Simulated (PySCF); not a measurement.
Protons, H atoms and electrons added to or taken from c1ccncc1. Isolated molecules, 0 K electronic values unless said otherwise. One relaxed conformer stands for each flexible species; it need not be the lowest. Strings in code marks are SMILES.

The four lowest singlet excitations (Tamm–Dancoff). The numbers are results of PBE-D3(BJ)/def2-TZVP // PBE0-D4/def2-TZVP (PySCF), not measurements. Excitations are Tamm–Dancoff values on a coarser integration grid. The basis has no diffuse functions, so Rydberg states are missing or too high.

| state | energy (eV) | wavelength (nm) | oscillator strength |
|---|---|---|---|
| S1 | 5.68 | 218 | 0.080 |
| S2 | 6.34 | 195 | 0.001 |
| S3 | 6.60 | 188 | 0.002 |
| S4 | 6.64 | 187 | 0.000 |

Q: Identify which member gives these states.
(A) `C1=CC[N+]C=C1` (not the most basic site)
(B) `C1=CN=CC[CH+]1` (not the most basic site)
(C) `C1=CN=C[CH+]C1` (not the most basic site)
(D) `c1cc[nH+]cc1`

A: D, `c1cc[nH+]cc1`
